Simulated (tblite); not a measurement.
Compound: C4H7FO2Si.
Structure used (GFN2-xTB), in Å, numbered top down from 1:
```
atom  x, y, z in Å
O1     0.846   -1.809    1.170
C2     1.032   -0.717    0.676
O3     2.277   -0.188    0.598
C4    -0.004    0.096    0.070
C5     0.343    1.515   -0.283
F6    -0.555    2.006   -1.208
C7    -1.434   -0.177    0.568
Si8   -1.141   -0.961   -1.101
H9     2.908   -0.817    0.981
H10    0.282    2.180    0.587
H11    1.336    1.588   -0.733
H12   -1.480   -0.800    1.452
H13   -2.044    0.712    0.652
H14   -0.788   -2.363   -1.165
H15   -1.583   -0.254   -2.286
```

Computed values, GFN2-xTB/tblite, gas phase, harmonic and unscaled. This tight-binding method is rough: wavenumbers can miss measured ones by several per cent, in bad cases by 10 to 20. Modes of hydrogen on silicon can be 10 to 20 % off. One conformer, not necessarily the lowest.

Harmonic wavenumbers (cm⁻¹): 69.7, 77.9, 122.3, 160.7, 221.5, 279.8, 374.9, 407.4, 434.4, 488.8, 530.3, 550.2, 584.8, 622.6, 693.0, 717.1, 741.7, 757.6, 853.0, 949.2, 979.9, 1018.8, 1056.3, 1089.3, 1151.8, 1209.9, 1239.4, 1300.8, 1334.2, 1400.1, 1449.3, 1722.9, 2401.2, 2416.3, 2915.2, 2969.0, 3054.9, 3074.8, 3458.4.

A = 2247, B = 1553, C = 1086 MHz; mass 134.020 u (most abundant isotopes); point group C1, symmetry number 1.

Problem. What is the zero-point energy?

Solution. ½Σν̃ = 22440 cm⁻¹ = 64.16 kcal/mol.

Problem. What is S at 298.15 K and 1 bar for an ideal gas of classical rigid rotors and harmonic oscillators?

Solution. Translation 40.62, rotation 28.83, vibration 24.67: S = 94.1 cal/(mol K).

Problem. And Cp and H(298.15 K) − H(0)?

Solution. Cp = 35.86 cal/(mol K), of which vibrations give 27.91 (their classical limit is 39 R = 77.5); H(298.15 K) − H(0) = 6.42 kcal/mol without the zero-point energy, 4.05 from vibrations.

Problem. What must be added to the electronic energy to get the Gibbs energy at 298.15 K and 1 bar?

Solution. ZPE + [H(298.15 K) − H(0)] − T·S = 64.16 + 6.42 − 28.06 = 42.52 kcal/mol.

Problem. Which modes carry the vibrational entropy at 298.15 K?

Solution. 69.7 cm⁻¹: 4.16; 77.9 cm⁻¹: 3.94; 122.3 cm⁻¹: 3.06; 160.7 cm⁻¹: 2.54; 221.5 cm⁻¹: 1.95; 279.8 cm⁻¹: 1.53 cal/(mol K); the other 33 give 7.48 together.

Problem. How do the functions run with temperature in this model?

Solution. 
| T (K) | S (cal/(mol K)) | Cp (cal/(mol K)) | H − H(0) (kcal/mol) | G − H(0) (kcal/mol) | ln q(vib) |
| --- | --- | --- | --- | --- | --- |
| 150 | 74.9 | 21.5 | 2.15 | -9.08 | 2.26 |
| 250 | 88.2 | 31.4 | 4.80 | -17.25 | 4.48 |
| 400 | 105.8 | 44.1 | 10.51 | -31.83 | 7.92 |
| 600 | 126.1 | 55.5 | 20.55 | -55.08 | 12.45 |
| 900 | 150.7 | 65.7 | 38.88 | -96.74 | 18.72 |

q(vib) and H(0) count from the zero-point level.

Problem. Blend soft modes into free rotors: weight 1/[1 + (100 cm⁻¹/ν̃)⁴] for the oscillator and the rest for a rotor with moment μB/(μ + B), μ = h/(8π²ν), B = 10⁻⁴⁴ kg m². What vibrational entropy results?

Solution. 23.16 cal/(mol K) in place of 24.67, which changes −T·S at 298.15 K by +0.45 kcal/mol.

Hindered rotation and anharmonicity are outside this model. Other conformers, if any are populated, would add a mixing term that is left out. The structure is chiral; the term R ln 2 for an equal mix with its mirror image is left out.

The GFN2-xTB harmonic vibrations run behind this (15 atoms in its input) took 0.81 s of wall time on one thread of Arm Neoverse N1. The host was shared, so the time is rough.
